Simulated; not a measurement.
Reactions of B2H4O, SMILES `BBO`.

Program: an electronic-structure code. Geometries: PBE0-D4/def2-TZVP. ΔE: electronic, gas phase. CBS: MP2 limit from def2 TZ/QZ plus the TZ coupled-cluster correction, frozen cores. This one scheme is used for every species. Functionals use def2-TZVPP. For Br, Ge outer-core shells are correlated without core-valence functions, which leaves a few kJ/mol of doubt a bond. Scalar relativity is left out up to krypton. One conformer a species, not always the lowest. Close contacts that the SMILES don't draw, and that count in the energies: O···B 1.66 Å in `BC(O)O`; B···O 1.72 Å in `BOC(B)O`.

```tsv
reaction	CCSD(T)/CBS(def2) (eV)
`BBO` + `C=C[SiH2]N` → `BN[SiH2]C=C` + `BO`	-1.74
`BBO` + H₂ → `BB` + H₂O	1.05
`BBO` + `[SiH3]S` → `OBS[SiH3]` + BH₃	-0.93
`BBO` + `BC(O)O` → `BOC(B)O` + `BO`	-1.52
`BBO` + `[OH][AlH2]` → `BB[O][AlH2]` + H₂O	0.00
`BBO` + NH₃ → `BN` + `BO`	?
`BBO` + `O[SiH2][GeH3]` → `BO[SiH2][GeH3]` + `BO`	?
`BBO` + `F[SiH3]` → `BB[SiH2]F` + H₂O	1.29
`BBO` + `C=CS` → `C=CSBO` + BH₃	-0.93
`BBO` + HBr → `BBBr` + H₂O	?
```

(1) Fill in the missing values. (Estimate.)

Largest T1 diagnostic: 0.014, for `BOC(B)O`.

Answers

(1) The calculation gave: `BBO` + NH₃ → `BN` + `BO`: -1.75 eV; `BBO` + `O[SiH2][GeH3]` → `BO[SiH2][GeH3]` + `BO`: -1.72 eV; `BBO` + HBr → `BBBr` + H₂O: +0.32 eV.

Wall-clock times of runs on species here (2 to 13 atoms): PBE0-D4/def2-TZVPP single point (24 runs), 0.05 to 7 s each; PBE0-D4/def2-TZVP vibrational analysis (22 runs), 0.15 s to 5.3 min each. They ran on 2 to 4 threads of various AMD EPYC, Arm Neoverse and Intel Xeon processors (where recorded). Some hosts were shared, and the program was a development build.
